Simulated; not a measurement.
The gradient vanishes at this geometry of C2H10OSi2 (point group C1).

```xyz
15

C      2.2151    -0.5399     0.1151
Si     0.9286     0.0137    -1.1574
Si    -1.1461     0.6005    -0.1897
C     -1.8513    -0.7483     0.9054
O     -0.9878     1.9454     0.8069
H      3.1763    -0.7593    -0.3709
H      1.8824    -1.4475     0.6386
H      2.3816     0.2439     0.8675
H      1.4550     1.2046    -1.9105
H      0.7161    -1.0739    -2.1725
H     -2.1172     0.8944    -1.3039
H     -2.0355    -1.6625     0.3219
H     -2.8057    -0.4228     1.3445
H     -1.1622    -0.9953     1.7255
H     -0.6493     2.7470     0.3796
```
Charge 0, spin multiplicity 1.

Question: A frequency calculation with PBE/def2-TZVP, restricted as run follows. What does it show?

Answer: Minimum. Vibrational wavenumbers (cm⁻¹): 44, 91, 109, 146, 165, 218 (the lowest ones).
